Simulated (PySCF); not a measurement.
Mapped SMILES: `[CH3:1][C@@H:2]([GeH3:3])[GeH2:4][O:5][SiH3:6]`; H(Xn) means a hydrogen on atom n. Ha(Ge4) is pro-R; Hb(Ge4) is pro-S.

Geometry: PBE0-D3(BJ)/def2-SVP; GIAO shifts from PySCF, gas phase, non-relativistic, averaged over equivalent atoms.

At PBE0/pcSseg-1 (217 basis functions, 48 s wall time on 1 thread of an Arm Neoverse V2, shared host):
```csv
atoms,δ (ppm)
C1,12.1
C2,4.7
Ge4,0.8
Ge3,-199.0
O5,0.6
Si6,-35.7
Ha(Ge4),5.31
H(Si6),4.93
Hb(Ge4),4.84
H(Ge3),3.98
H(C1),1.18
H(C2),1.00
```

Chemical shifts δ = σref − σ; 13C (184.41 ppm) and 29Si (351.99 ppm) and 1H (31.27 ppm) vs TMS; GeMe4 for 73Ge (1330.28 ppm); 17O (334.56 ppm) vs H2O, all at this level.

Question: What do these become at CAM-B3LYP/pcSseg-1?

Answer: 
```json
{"atoms": "C1", "δ at CAM-B3LYP/pcSseg-1": "11.6", "change": "-0.5"}
{"atoms": "C2", "δ at CAM-B3LYP/pcSseg-1": "4.4", "change": "-0.3"}
{"atoms": "Ge4", "δ at CAM-B3LYP/pcSseg-1": "-0.5", "change": "-1.3"}
{"atoms": "Ge3", "δ at CAM-B3LYP/pcSseg-1": "-201.7", "change": "-2.7"}
{"atoms": "O5", "δ at CAM-B3LYP/pcSseg-1": "1.3", "change": "+0.7"}
{"atoms": "Si6", "δ at CAM-B3LYP/pcSseg-1": "-39.8", "change": "-4.1"}
{"atoms": "Ha(Ge4)", "δ at CAM-B3LYP/pcSseg-1": "5.23", "change": "-0.08"}
{"atoms": "H(Si6)", "δ at CAM-B3LYP/pcSseg-1": "4.81", "change": "-0.12"}
{"atoms": "Hb(Ge4)", "δ at CAM-B3LYP/pcSseg-1": "4.80", "change": "-0.04"}
{"atoms": "H(Ge3)", "δ at CAM-B3LYP/pcSseg-1": "3.94", "change": "-0.04"}
{"atoms": "H(C1)", "δ at CAM-B3LYP/pcSseg-1": "1.16", "change": "-0.02"}
{"atoms": "H(C2)", "δ at CAM-B3LYP/pcSseg-1": "0.89", "change": "-0.11"}
```

Shifts are taken against calculated references (same method and geometry level): TMS for 13C (σ = 182.45 ppm) and 29Si (σ = 343.41 ppm) and 1H (σ = 31.33 ppm); 73Ge (σ = 1314.39 ppm) vs GeMe4; H2O for 17O (σ = 338.55 ppm).

The largest change is at Si6 (silicon bonded to O, 3 H). Cost: 217 basis functions, 51 s wall time on 1 thread of an Arm Neoverse V2, shared host.

Relativistic effects, spin–orbit coupling among them, are left out; they matter for Ge and for the light atoms bonded to it. Experimental scales use liquid or dissolved standards, which lie at an offset from isolated H2O (liquid H2O: subtract about 36 ppm).
